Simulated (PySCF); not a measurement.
C₆H₁₀O.
Structure used (GFN2-xTB), in Å, numbered top down from 1:
```xyz
17
C6H10O angstrom
C     -2.792    1.626    0.394
C     -1.938    0.888   -0.003
C     -0.901   -0.018   -0.463
C     -1.209   -1.455   -0.036
C      0.458    0.435    0.086
O      1.468   -0.346   -0.510
C      2.752   -0.016   -0.058
H     -3.545    2.275    0.729
H     -0.850    0.029   -1.557
H     -2.144   -1.792   -0.477
H     -1.292   -1.517    1.047
H     -0.403   -2.105   -0.366
H      0.620    1.501   -0.140
H      0.479    0.315    1.182
H      2.840   -0.151    1.028
H      3.005    1.025   -0.300
H      3.445   -0.684   -0.565
```

Theory: TDDFT B3LYP/def2-SVPD, vertical, gas phase, core orbitals frozen in the response (PySCF 2.14.0, density-fitted response routines).

Transition dipole moments from the ground state, in atomic units and in the frame of the coordinates above (overall signs are arbitrary), for the states with f of 0.002 or more among the lowest 7:

```json
{"state": "S2", "E (eV)": "6.839", "μx": "-0.057", "μy": "-0.233", "μz": "0.218"}
{"state": "S3", "E (eV)": "6.896", "μx": "-0.128", "μy": "-0.189", "μz": "0.016"}
{"state": "S5", "E (eV)": "7.269", "μx": "-0.052", "μy": "0.383", "μz": "-0.298"}
{"state": "S6", "E (eV)": "7.312", "μx": "-0.374", "μy": "-0.248", "μz": "-0.201"}
{"state": "S7", "E (eV)": "7.373", "μx": "0.123", "μy": "-0.080", "μz": "0.236"}
```

**Question.** Work out the oscillator strengths.

**Answer.** f = (2/3) ΔE |μ|² with ΔE in hartree (27.2114 eV).

```
state  |μ|² (au)  |μ| (D)      f
   S2      0.105     0.82  0.018
   S3      0.052     0.58  0.009
   S5      0.238     1.24  0.042
   S6      0.242     1.25  0.043
   S7      0.077     0.71  0.014
```

**Question.** What angle do the transition dipoles of S5 and S7 make?

**Answer.** |cos θ| = |μa·μb| / (|μa| |μb|) = 0.79, so θ ≈ 38° (taken between 0 and 90°, since the signs are arbitrary).

One conformer stands for the species.

Timing: the TDDFT B3LYP/def2-SVPD run behind this (17 atoms in its input) needed 39 s of wall time on one thread (processor not recorded).
